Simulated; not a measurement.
Reactions of C$_{10}$H$_{10}$Cl$_{2}$Hf, SMILES `[Cl][Hf]12345678([Cl])([CH]9[CH]1[CH]2[CH]3[CH]94)[CH]1[CH]5[CH]6[CH]7[CH]18`.

Isolated molecules relaxed with PBE0-D4/def2-TZVP; ΔE leaves out vibrations. CCSD(T)/CBS adds triple-zeta CCSD(T) − MP2 to the extrapolated MP2 energy (def2 sets, frozen cores). This one scheme is used for every species. Elements past krypton have def2 core potentials. For Hf, Se, Ti outer-core shells are correlated without core-valence functions, which leaves a few kJ/mol of doubt a bond. Scalar relativity is left out up to krypton. One conformer a species, not always the lowest.

(1) Order these by ΔE at CCSD(T)/CBS, lowest first. (Estimate.)
A. `[Cl][Hf]12345678([Cl])([C@H]9[C@@H]1[C@@H]2[C@@H]3[C@H]94)[C@H]1[C@@H]5[C@@H]6[C@@H]7[C@H]18` + H₂O → `[OH][Hf]12345678([Cl])([C@H]9[C@@H]1[C@@H]2[C@@H]3[C@H]94)[C@H]1[C@@H]5[C@@H]6[C@@H]7[C@H]18` + HCl
B. `[Cl][Hf]12345678([Cl])([C@H]9[C@@H]1[C@@H]2[C@@H]3[C@H]94)[C@H]1[C@@H]5[C@@H]6[C@@H]7[C@H]18` + `[NH2][Hf]([F])([Cl])[Cl]` → `[F][Hf]12345678([Cl])([C@H]9[C@@H]1[C@@H]2[C@@H]3[C@H]94)[C@H]1[C@@H]5[C@@H]6[C@@H]7[C@H]18` + `[NH2][Hf]([Cl])([Cl])[Cl]`
C. `[Cl][Hf]12345678([Cl])([C@H]9[C@@H]1[C@@H]2[C@@H]3[C@H]94)[C@H]1[C@@H]5[C@@H]6[C@@H]7[C@H]18` + `[OH][Ti]([F])([F])[SeH]` → `[OH][Hf]12345678([Cl])([C@H]9[C@@H]1[C@@H]2[C@@H]3[C@H]94)[C@H]1[C@@H]5[C@@H]6[C@@H]7[C@H]18` + `[F][Ti]([F])([Cl])[SeH]`
D. `[Cl][Hf]12345678([Cl])([C@H]9[C@@H]1[C@@H]2[C@@H]3[C@H]94)[C@H]1[C@@H]5[C@@H]6[C@@H]7[C@H]18` + CH₄ → `[CH3][Hf]12345678([Cl])([C@H]9[C@@H]1[C@@H]2[C@@H]3[C@H]94)[C@H]1[C@@H]5[C@@H]6[C@@H]7[C@H]18` + HCl
E. `[Cl][Hf]12345678([Cl])([C@H]9[C@@H]1[C@@H]2[C@@H]3[C@H]94)[C@H]1[C@@H]5[C@@H]6[C@@H]7[C@H]18` + H–F → `[F][Hf]12345678([Cl])([C@H]9[C@@H]1[C@@H]2[C@@H]3[C@H]94)[C@H]1[C@@H]5[C@@H]6[C@@H]7[C@H]18` + HCl

Largest T1 diagnostic: 0.024, for `[F][Ti]([F])([Cl])[SeH]`.

Results:

(1) E (+0.9 kJ/mol), B (+13.6 kJ/mol), C (+34.9 kJ/mol), A (+56.5 kJ/mol), D (+201.6 kJ/mol).

Wall-clock times of runs on species here (2 to 26 atoms): PBE0-D4/def2-TZVP vibrational analysis (7 runs), 0.8 s to 2.2 min each on 2 to 4 threads; PBE0-D4/def2-TZVP relaxation (12 runs), 0.65 to 49 s each on 2 to 11 threads, plus one NVIDIA H100 GPU for 5 of the runs. They ran on various AMD EPYC, Arm Neoverse and Intel Xeon processors (where recorded). Some hosts and some GPUs were shared, and the program was a development build.
